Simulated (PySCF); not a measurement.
PySCF input:

```python
from pyscf import gto, scf, dft

mol = gto.M(
    atom='''
    Ga    0.03908312    0.00901922    0.02739589
    H    -0.34102489   -1.49850867   -0.35503713
    H    -0.87055175    1.21891281   -0.49423555
    ''',
    basis='def2-tzvpd',
    charge=1,
    spin=0,
    verbose=4,
)

mf = dft.RKS(mol, xc='m062x').density_fit(auxbasis='def2-universal-jkfit')
mf.grids.level = 4
mf.conv_tol = 1e-9
mf.max_cycle = 100
mf.max_memory = 1500
mf.kernel()
if not mf.converged:
    mf = mf.newton()
    mf.kernel(mf.make_rdm1())
mf.analyze()
```

Task: What final total energy does it print?

Result: -1925.68156 Eh (M06-2X/def2-TZVPD).
